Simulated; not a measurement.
Consider the substitution at a C–Ge bond: `C[CH](C)[GeH]` + `CCCCN` → `CCCCNC(C)C` + `[GeH2]`.

Calculated with an electronic-structure code (gas phase, PBE0-D4/def2-TZVP geometries, no zero-point term in ΔE). CBS: MP2 limit from def2 TZ/QZ plus the TZ coupled-cluster correction, frozen cores. DFT in def2-TZVPP. For Ge outer-core shells are correlated without core-valence functions, which leaves a few kJ/mol of doubt a bond. Scalar relativity is left out up to krypton. One conformer a species, not always the lowest.

```
         level  ΔE (kJ/mol)
     r2SCAN-D4         39.5
        r2SCAN         41.6
 MP2/CBS(def2)         52.9
CCSD/CBS(def2)         43.7
```

Question: What does CCSD(T)/CBS give? (Best estimate.)

Answer: The calculation gave: +44.7 kJ/mol. The listed levels differ from it by -5.2, -3.1, 8.2, -1.0 kJ/mol.

Largest T1 diagnostic among the species: 0.012.

In def2-TZVPP, CCSD(T) changes the Hartree–Fock value by +10.0 kJ/mol (the triples alone add +1.0 kJ/mol) and MP2 changes it by +18.2 kJ/mol.

CCSD(T)/CBS has its own doubt, a few kJ/mol and more with outer-core shells, so smaller differences from it don't rank the levels.

Wall-clock times of runs on species here: CCSD(T)/def2-TZVPP single point (4 runs), 1.2 s to 2.9 min each. They ran on 2 to 4 threads of various AMD EPYC, Arm Neoverse and Intel Xeon processors (where recorded), plus one NVIDIA H100 GPU for one of the runs. Some shared hosts and GPUs; development build.
